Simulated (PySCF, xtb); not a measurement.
C₂H₄BFO₂, SMILES O[C@@H]1COB1F.

GFN2-xTB in xtb at its own geometry gives an orbital gap of 5.26 eV and a dipole moment of 1.64 D.

Geometry optimised at PBE0-D3(BJ)/def2-SVP. The structure was generated by enumeration; whether it is a known compound was not checked. One conformer was computed; it need not be the lowest.

**Question.** What does PBE/def2-TZVP (PySCF) give? (An estimate is asked for; the answer gives what the named calculation found.)

**Answer.** gap 5.14 eV (levels -6.38 and -1.24 eV), dipole 1.10 D.
